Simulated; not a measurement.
Trend from Mn3+ to Bh3+: ionisation energy by Delta-SCF between NIST ground configurations, and size. Calculated with a radial shooting solver on a logarithmic mesh with Libxc functionals: Dirac Kohn-Sham, PBE, spin-unpolarised, spherical densities, finite nucleus; open shells are shared between the two j in proportion to 2j + 1; Fermi nuclear charge, rms radius of each element as measured or else 0.836 A^(1/3) + 0.57 fm.

species  configuration  IE (eV)  NIST (eV)       kind  outermost  <r> outermost (bohr)
Mn3+          [Ar] 3d4   50.760       51.2  semi-emp.      3d5/2                  1.05
Tc3+          [Kr] 4d4   42.030         41     theory      4d5/2                  1.52
Re3+     [Xe] 4f14 5d4   39.334         39     theory      5d5/2                  1.70
Bh3+     [Rn] 5f14 6d4   36.403       37.3  semi-emp.      6d5/2                  1.95

Reference values: NIST Atomic Spectra Database (exp. = measured, semi-emp. = semi-empirical, theory = theoretical value adopted there). Spin polarisation and multiplet splitting are left out, so open shells lie too high by an amount that depends on their filling. Sharing an open shell by 2j + 1 raises it above the true ground level by a part of the spin-orbit splitting, which enters the differences from NIST.

Beside tabulated values, note that spin-unpolarised runs miss the spin-polarisation part of the exchange energy of open shells.

Run times: 8 timed runs behind this needed 0.08 to 0.22 s of wall time each (median 0.13 s), on one thread (processor not recorded).
